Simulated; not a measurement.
Reaction (redistribution): `B[SiH](F)C=C` + `[CH3][AlH][CH2]F` → `B[CH2][AlH][CH3]` + `C=C[SiH](F)F`

Calculated with an electronic-structure code (gas phase, PBE0-D4/def2-TZVP geometries, no zero-point term in ΔE). CBS: MP2 limit from def2 TZ/QZ plus the TZ coupled-cluster correction, frozen cores. Each species was taken in one conformer, which may not be the lowest.

| species | CCSD(T)/CBS(def2) energy (Eh) |
| --- | --- |
| `B[SiH](F)C=C` | -493.38615 |
| `[CH3][AlH][CH2]F` | -421.50169 |
| `B[CH2][AlH][CH3]` | -347.72427 |
| `C=C[SiH](F)F` | -567.29655 |

(1) Work out ΔE.

Largest T1 diagnostic among the species: 0.012.

Answers

(1) ΔE = (-347.72427) + (-567.29655) − (-493.38615) − (-421.50169) = -0.13298 Eh = -83.4 kcal/mol.

From PBE to PBE0 (25 % exact exchange), in def2-TZVPP and without D4, ΔE moves by −2.2 kcal/mol. In def2-TZVPP, CCSD(T) changes the Hartree–Fock value by −2.7 kcal/mol (the triples alone add −0.4 kcal/mol) and MP2 changes it by −7.1 kcal/mol.

Wall-clock times of runs on species here: PBE0-D4/def2-TZVP vibrational analysis (3 runs), 74 s to 3.5 min each. They ran on 2 threads of AMD EPYC 9R45 or Arm Neoverse V2 (where recorded). Some shared hosts; development build.
